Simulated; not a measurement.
Computed with an electronic-structure code on PBE0-D4/def2-TZVP structures; ΔE is electronic, products minus reactants. CBS: def2 TZ/QZ extrapolation, frozen cores. DFT in def2-TZVPP. B3LYP here is the variant with VWN-RPA as its local correlation; programs differ in this. No spin–orbit coupling; open shells (•) take unrestricted orbitals. Spin–orbit coupling would lower the free atoms: a little for C, F, Si. One conformer a species, not always the lowest.

Consider the atomization: `CC[SiH2]F` → 2 C• + F• + 7 H• + Si•.

`CC[SiH2]F`:

Cartesian coordinates in Å:
```
C 0.808 -0.737 0.908
C -0.065 -0.622 -0.340
Si -0.695 1.097 -0.666
F -1.576 1.585 0.584
H 0.257 -0.443 1.804
H 1.160 -1.760 1.057
H 1.688 -0.092 0.839
H 0.491 -0.937 -1.232
H -0.927 -1.295 -0.272
H 0.426 2.062 -0.812
H -1.565 1.143 -1.869
```

CCSD(T)/CBS gives +4103.4 kJ/mol.

(1) Another level gave +4064.2 kJ/mol. Which?
A. BHLYP/def2-TZVPP
B. LDA (SPW92)/def2-TZVPP
C. BLYP/def2-TZVPP
D. B3LYP/def2-TZVPP

Largest T1 diagnostic among the species: 0.012.

Answers

(1) D. B3LYP 4064.2, BLYP 4025.7, BHLYP 3995.5, LDA (SPW92) 4585.3 kJ/mol.

Leaving LDA and LC-ωPBE aside and taking each functional with its dispersion term where it has one, the values, not all of them listed here, spread over 104.3 kJ/mol, from BHLYP-D4 to PBE-D4. LDA lies +482.6 kJ/mol from PBE without D4, its usual overbinding. In def2-TZVPP, CCSD(T) changes the Hartree–Fock value by +869.5 kJ/mol (the triples alone add +40.4 kJ/mol) and MP2 changes it by +905.6 kJ/mol; breaking electron pairs costs correlation energy, which Hartree–Fock lacks. The D4 term adds +28.8 kJ/mol with B3LYP and +15.0 kJ/mol with PBE0; it sums over pairs of atoms, weighted by their polarisabilities, and B3LYP, whose exchange is more repulsive, gets the larger term.

CCSD(T)/CBS has its own doubt, a few kJ/mol and more with outer-core shells, so smaller differences from it don't rank the levels.

Wall times of runs on species here (11 atoms): LC-wPBE/def2-TZVPP single point, 2.7 s on 2 threads; PBE-D4/def2-TZVPP single point, 2.8 s on 2 threads; PBE0-D4/def2-TZVPP single point, 3 s on 2 threads; CCSD(T)/def2-TZVPP single point, 7.5 s on one NVIDIA H100 GPU, with 2 threads; PBE0-D4/def2-TZVP relaxation, 22 s on one NVIDIA H100 GPU, with 2 threads; PBE0-D4/def2-TZVP vibrational analysis, 1.7 min on one NVIDIA H100 GPU, with 2 threads. The processor was AMD EPYC 7R13. The hosts and some GPUs were shared, so the times are rough. The program was a development build.
